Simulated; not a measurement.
Effect of the nuclear size on neutral flerovium, [Rn] 5f14 6d10 7s2 7p2. Calculated with a radial shooting solver on a logarithmic mesh with Libxc functionals: Dirac Kohn-Sham, PBE, spin-unpolarised, spherical densities, finite nucleus; open shells fill j = l - 1/2 first; Fermi nuclear charge, rms radius 6.1 fm. The rms radius is varied about that value; shifts are against it.

rms radius (fm)  total energy shift (eV)  density at nucleus (e/bohr^3)  1s1/2 shift (meV)  2s1/2 shift (meV)  5p1/2 shift (meV)  6s1/2 shift (meV)  6p1/2 shift (meV)  7s1/2 shift (meV)  7p1/2 shift (meV)
5.2674                              -859                      4.844e+07            -302000             -66100               -263               -344              -48.3              -40.2               1.05
5.7374                              -377                      4.457e+07            -132000             -29000               -116               -151              -21.3              -17.6              0.458
6.1036                                 0                      4.196e+07              0.000              0.000              0.000              0.000              0.000              0.000              0.000
6.6285                               541                      3.871e+07             190000              41600                167                216               30.7               25.2             -0.653
7.3304                              1270                      3.508e+07             446000              97200                391                505               72.1               58.8              -1.52

Slopes of the eigenvalues against <r^2> in GHz/fm^2, as finite differences over the two radii next to the reference (eigenvalue slopes, not the field-shift constants of lines): 1s1/2 7080000, 2s1/2 1550000, 5p1/2 6190, 6s1/2 8050, 6p1/2 1140, 7s1/2 939, 7p1/2 -24.4.

Run times: 5 timed runs behind this took 0.2 s of wall time each, on one thread (processor not recorded).
